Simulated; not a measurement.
Ts I, 117 electrons, occupied as [Rn] 5f14 6d10 7s2 7p3 6f2 (a chosen configuration; the ground configuration is not known). All-electron calculation, scalar-relativistic Kohn-Sham, RPBE, spin-polarised, spherical densities, point nucleus; open shells are filled with parallel spins first (spin-orbit coupling, left out, can overturn this in heavy ions). Program: a radial shooting solver on a logarithmic mesh with Libxc functionals.

Normalised radial functions P(r) = r R(r), r in bohr:

r,7s down,7p up,6f up
0.001785,0.0968,0.0069,0.0000
0.003051,0.0959,0.0148,0.0000
0.005215,0.0676,0.0306,0.0000
0.008842,-0.0016,0.0569,0.0000
0.01511,-0.0989,0.0887,0.0002
0.02583,-0.1262,0.0878,0.0010
0.04415,0.0435,-0.0103,0.0049
0.07485,0.1812,-0.1283,0.0175
0.1279,-0.1542,0.0347,0.0380
0.2187,-0.0531,0.1367,0.0253
0.3737,0.2926,-0.2373,-0.0450
0.6337,-0.4819,0.1807,-0.0412
1.083,0.3277,0.1773,0.0775
1.851,0.8614,-0.6415,0.1773
3.164,0.2439,-0.5529,0.2302
5.364,0.0112,-0.1016,0.2561
9.169,0.0000,-0.0031,0.3153
15.67,0.0000,0.0000,0.1477
26.78,0.0000,0.0000,0.0212

7s down: eigenvalue -33.618 eV, 6 radial nodes at r = 0.00876, 0.0401, 0.106, 0.228, 0.458, 0.951 bohr, <r> = 1.80 bohr, 90 % of the charge inside 2.57 bohr. 7p up: eigenvalue -14.768 eV, 5 radial nodes at r = 0.0425, 0.120, 0.266, 0.549, 1.21 bohr, <r> = 2.58 bohr, 90 % of the charge inside 3.69 bohr. 6f up: eigenvalue -0.575 eV, 2 radial nodes at r = 0.271, 0.785 bohr, <r> = 9.04 bohr, 90 % of the charge inside 14.4 bohr.

The calculation behind this took 0.54 s of wall time on one thread (processor not recorded).
